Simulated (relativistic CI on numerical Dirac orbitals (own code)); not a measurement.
**Level scheme of Rg⁴⁹⁺**

Method of calculation: Dirac-Coulomb-Breit CI, orbitals from a KLI potential per configuration, QED by a radiative potential, unscaled Slater integrals (own radial code, finite nucleus).

Configurations in the expansion (outside the closed core [Kr] 4d10): 4f14.5s2, 4f14.5s.5p, 4f14.5s.5d, 4f14.5s.5f, 4f14.5s.5g, 4f14.5p.5d, 4f13.5s2.5p, 4f14.5p2, 4f13.5p3, 4f14.5d2, 4f13.5p.5d2, 4f14.5f2, 4f13.5p.5f2, 4f14.5p.5f, 4f13.5p2.5f. Double excitations out of closed p, d and f shells are left out; levels of such configurations are missing from the list, as are those of other unlisted configurations, and high levels can miss mixing partners.

```csv
No.,Configuration,Term,J,E (10³ cm⁻¹),%,Next component (%),Landé g
1,4f14.5s2,1S,0,0.0,100,,
2,4f14.5s.5p,3P°,0,803.3,100,,
3,4f14.5s.5p,3P°,1,867.1,70,30 1P°,1.342
4,4f14.5p2,3P,0,1809.3,68,32 1S,
5,4f14.5s.5p,3P°,2,2915.2,100,,1.495
6,4f14.5s.5p,1P°,1,3027.0,70,30 3P°,1.145
7,4f13.5s2.5p,3D,3,3850.4,56,29 3F,1.197
8,4f13.5s2.5p,3G,4,3855.7,42,33 1G,1.073
9,4f14.5p2,3P,1,3859.4,100,,1.496
10,4f14.5p2,1D,2,3872.2,64,33 3P,1.159
11,4f13.5s2.5p,3G,3,4136.4,74,18 1F,0.814
12,4f13.5s2.5p,3F,2,4152.0,43,33 1D,0.883
13,4f14.5s.5d,3D,1,4309.2,100,,0.494
14,4f14.5s.5d,3D,2,4340.6,70,28 1D,1.114
15,4f14.5s.5d,3D,3,4668.9,100,,1.329
16,4f14.5s.5d,1D,2,4722.3,69,30 3D,1.051
17,4f14.5p.5d,3F°,2,5162.4,75,20 1D°,0.757
18,4f14.5p.5d,3D°,1,5281.2,51,31 1P°,0.825
19,4f14.5p.5d,3P°,2,5586.6,48,35 3D°,1.283
20,4f14.5p.5d,3F°,3,5591.0,48,29 1F°,1.107
21,4f13.5s2.5p,3G,5,5963.2,100,,1.192
22,4f13.5s2.5p,1D,2,5969.8,54,42 3D,1.049
23,4f14.5p2,3P,2,5975.8,65,34 1D,1.321
24,4f13.5s2.5p,1F,3,5983.4,43,40 3D,1.133
25,4f13.5s2.5p,3F,4,5998.7,71,24 1G,1.173
26,4f14.5p2,1S,0,6037.5,68,32 3P,
27,4f13.5s2.5p,3D,1,6236.7,100,,0.486
28,4f13.5s2.5p,3G,4,6257.9,53,42 1G,1.029
29,4f13.5s2.5p,3F,2,6270.3,53,35 3D,0.871
30,4f13.5s2.5p,3F,3,6283.0,49,25 1F,0.987
```

Energies count from the lowest computed level; ° marks odd parity.

The mean weight of the leading LS term, summed over parents, in these 30 levels is 70 %, and that of the leading jj configuration (from the same eigenvectors) 99 %, so jj coupling describes them better and the LS labels are nominal.

At this charge energies of transitions that change n are usually good to better than 1 %, and those within a shell (Δn = 0) to a few per cent.

LS names give the leading component of a level, which can be under half, so a name can repeat, a term be missing and a line seem to break the LS rules.

Cost: the run behind this took 3 s (wall time) on one thread of Intel Xeon Platinum 8259CL (Skylake/Cascade Lake). The host was shared with other jobs.
